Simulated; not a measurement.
Reactions of H₇NSeSi₂ (`N[SiH]([SiH3])[SeH]`).

Program: an electronic-structure code. Geometries: PBE0-D4/def2-TZVP. ΔE: electronic, gas phase. CBS: MP2 limit from def2 TZ/QZ plus the TZ coupled-cluster correction, frozen cores. This one scheme is used for every species. Functionals use def2-TZVPP. Open shells (•) are unrestricted, without spin–orbit coupling. Elements past krypton have def2 core potentials. For Br, Se, Te outer-core shells are correlated without core-valence functions, which leaves a few kJ/mol of doubt a bond. Scalar relativity is left out up to krypton. Each species was taken in one conformer, which may not be the lowest.

| reaction | PBE0-D4 (kJ/mol) | CCSD/CBS(def2) (kJ/mol) | CCSD(T)/CBS(def2) (kJ/mol) |
| --- | --- | --- | --- |
| `N[SiH]([SiH3])[SeH]` + `C=N` → `C=N[SiH](N)[SiH3]` + H₂Se | 28 | 25 | 25 |
| `N[SiH]([SiH3])[SeH]` + `O=CO[SiH3]` → `O=C([SeH])O[SiH3]` + `N[SiH2][SiH3]` | 93 | 100 | 98 |
| `N[SiH]([SiH3])[SeH]` + `N[SiH](F)S` → `N[SiH]([SiH3])S` + `N[SiH](F)[SeH]` | 8 | 8 | 8 |
| `N[SiH]([SiH3])[SeH]` → `[SeH]`• + `N[SiH][SiH3]`• | 329 | 336 | 345 |
| `N[SiH]([SiH3])[SeH]` + `[AlH2][Br]` → `[SiH3][AlH][Br]` + `N[SiH2][SeH]` | -14 | -14 | -13 |
| `N[SiH]([SiH3])[SeH]` + CH₄ → `C[SiH](N)[SeH]` + SiH₄ | 6 | -5 | -4 |
| `N[SiH]([SiH3])[SeH]` + `[CH3][Al]([F])[SH]` → `[CH3][Al]([F])[S][SiH3]` + `N[SiH2][SeH]` | -58 | -65 | -65 |
| `N[SiH]([SiH3])[SeH]` → `[SiH3][SeH]` + `N[SiH]` | 179 | 160 | 163 |
| `N[SiH]([SiH3])[SeH]` + `ClC[TeH]` → `[SiH3][Te]CCl` + `N[SiH2][SeH]` | -58 | -64 | -64 |
| `N[SiH]([SiH3])[SeH]` + `CCB(O)O` → `CCB(O)O[SiH3]` + `N[SiH2][SeH]` | -74 | -95 | -92 |

Largest T1 diagnostic: 0.016, for `N[SiH][SiH3]`•.

Wall times of runs on species here (2 to 15 atoms): PBE0-D4/def2-TZVPP single point (26 runs), 0.25 to 22 s each on 2 to 4 threads, plus one NVIDIA H100 GPU for one of the runs; PBE0-D4/def2-TZVP vibrational analysis (20 runs), 1.7 s to 4.5 min each on 2 to 4 threads. They ran on various AMD EPYC, Arm Neoverse and Intel Xeon processors (where recorded). Some hosts and some GPUs were shared with other jobs. The program was a development build.
